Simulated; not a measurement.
Hs68+, 40 electrons, occupied as [Kr] 4d4. All-electron calculation, scalar-relativistic Kohn-Sham, PBE, spin-unpolarised, spherical densities, point nucleus. Program: a radial shooting solver on a logarithmic mesh with Libxc functionals.

Normalised radial functions P(r) = r R(r), r in bohr:

```
   r/bohr * 3s, o 3d, + 4f (the largest magnitude, 3.33, reaches the edge; | marks zero, & curves that meet)
 0.001429                             &        *
 0.001831                             &         *
 0.002346                             &          *
  0.00303                             &          *
 0.003883                             &          *
 0.004976                             &         *
 0.006377                             &       *
 0.008171                             &    *
  0.01047                             +&
  0.01342                         *   +o
  0.01733                   *         + o
  0.02221               *             +   o
  0.02846             *               +      o
  0.03648                *            |+         o
  0.04674                        *    | +            o
   0.0599                             |  +    *           o
  0.07676                             |     +             *   o
  0.09915                             |         +              o *
   0.1271                             |             +       o  *
   0.1628                             |              o* +
   0.2086                             |      *o          +
   0.2674                             | *o           +
   0.3426                             *o        +
   0.4391                             &   +
   0.5672                             &+
   0.7268                             &
   0.9314                             &
    1.193                             &
```

3s: eigenvalue -13392.3 eV, 2 radial nodes at r = 0.0112, 0.0518 bohr, <r> = 0.113 bohr, 90 % of the charge inside 0.167 bohr. 3d: eigenvalue -9789.8 eV, 0 radial nodes, <r> = 0.111 bohr, 90 % of the charge inside 0.171 bohr. 4f (empty): eigenvalue -4488.6 eV, 0 radial nodes, <r> = 0.224 bohr, 90 % of the charge inside 0.329 bohr.

The run behind this needed 0.13 s of wall time on one thread (processor not recorded).
